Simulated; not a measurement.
Values are calculated unless marked as measured or tabulated.
Lv, configuration [Rn] 5f14 6d10 7s2 7p2 6f2 (a chosen configuration; the ground configuration is not known). Level of theory: scalar-relativistic Kohn-Sham, SCAN, spin-polarised, spherical densities, finite nucleus; open shells are filled with parallel spins first (spin-orbit coupling, left out, can overturn this in heavy ions); meta-GGA in the generalised Kohn-Sham scheme; Fermi nuclear charge, rms radius 6.12 fm (estimated from 0.836 A^(1/3) + 0.57 fm) (a radial shooting solver on a logarithmic mesh with Libxc functionals).

Local quantities along the radius. ELF = 1/(1 + alpha^2) is the electron localisation function; alpha = (tau - tau_W)/tau_unif compares the Pauli kinetic energy density with that of the uniform gas (summed over spins); -r V(r) is the screened charge that the Kohn-Sham potential of spin up presents (atomic units). tau is taken from the large components.

r (bohr)    ELF    alpha  -r V(r)
0.001521  0.999  0.02756    114.6
0.002163  0.998  0.04422    114.0
0.0031    0.994  0.08020    113.1
0.004444  0.973   0.1678    111.9
0.00637   0.859   0.4053    110.3
0.009057  0.520   0.9605    108.0
0.01298   0.333    1.415    105.2
0.01861   0.551   0.9032    101.5
0.02667   0.756   0.5675    96.65
0.03823   0.596   0.8227    89.95
0.05436   0.350    1.364    83.06
0.07791   0.647   0.7391    74.41
0.1117    0.549   0.9057    63.56
0.1601    0.412    1.195    52.92
0.2276    0.699   0.6560    42.57
0.3262    0.310    1.492    31.92
0.4676    0.629   0.7680    22.87
0.6702    0.494    1.013    14.62
0.9529    0.492    1.016    9.149
1.366     0.564   0.8788    5.475
1.958     0.460    1.083    3.413
2.806     0.422    1.171    2.403
3.99      0.085    3.273    1.586
5.719     0.015    7.978    1.266
8.197     0.032    5.488   0.9915
11.75     0.035    5.225   0.7946
16.71     0.014    8.483   0.6097
23.95     0.001    36.67   0.2804

On this mesh the ELF has minima near r = 0.013, 0.054, 0.13, 0.33, 0.80 bohr, which separate the shells, and maxima near 0.027 (0.76), 0.093 (0.69), 0.23 (0.70), 0.56 (0.63), 1.1 (0.57).

Run time: the run behind this took 0.47 s of wall time on one thread (processor not recorded).
